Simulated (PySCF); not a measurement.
# $^{29}$Si chemical shifts

Non-relativistic, one averaged value for each set of equivalent atoms, a single conformation, no solvent. NMR shieldings at PBE0/pcSseg-1/GIAO; GFN2-xTB structure; PySCF 2.14.0 with density-fitted response routines.

Shieldings were converted by a linear fit to measured shifts: $^{29}$Si (scatter 8.9 ppm rms, 25.8 ppm with the 6 outliers that the fit left out vs TMS, solution or neat liquid). A few per cent of atoms miss by over 2 rms, more outside the fitted compound classes.

(1) Give the $^{29}$Si shifts of `CN[Si@@H](N)O[SiH3]`, `CCO[C@@H]1O[Si@@H](F)O[SiH2]1`, `C=CC[Si@@H](F)C(F)(F)Cl`.

(2) Order these by $^{29}$Si shift, lowest first.
A. FC(F)(F)[C@@H]1CC[Si@@H]1Cl
B. FC(F)(F)[Si@H]1C[C@H](Cl)C1
C. COC[Si@](N)(O)OC

Answers

(1) 
```tsv
compound	environment	δ (ppm)
[CH3:1][NH:2][Si@@H:3]([NH2:4])[O:5][SiH3:6]	Si3: silicon bonded to 2 N, O, H	-44.0
[CH3:1][NH:2][Si@@H:3]([NH2:4])[O:5][SiH3:6]	Si6: silicon bonded to O, 3 H	-48.3
[CH3:1][CH2:2][O:3][C@@H:4]1[O:5][Si@@H:6]([F:7])[O:8][SiH2:9]1	Si9: silicon bonded to C, O, 2 H, in a 5-membered ring	-18.9
[CH3:1][CH2:2][O:3][C@@H:4]1[O:5][Si@@H:6]([F:7])[O:8][SiH2:9]1	Si6: silicon bonded to F, 2 O, H, in a 5-membered ring	-42.1
C=CC[Si@@H](F)C(F)(F)Cl	silicon bonded to 2 C, F, H	-6.0
```

(2) C (-40.2 ppm, silicon bonded to C, N, 2 O), B (-14.0 ppm, silicon bonded to 3 C, H, in a 4-membered ring), A (-3.0 ppm, silicon bonded to 2 C, Cl, H, in a 4-membered ring).

Cost: 6 timed runs behind this (PBE0/pcSseg-1 NMR shielding; inputs of 15 to 19 atoms) took 21 to 92 s of wall time each (median 61 s), on one thread of Arm Neoverse N1 or Arm Neoverse V2. The hosts were shared, so the times are rough.
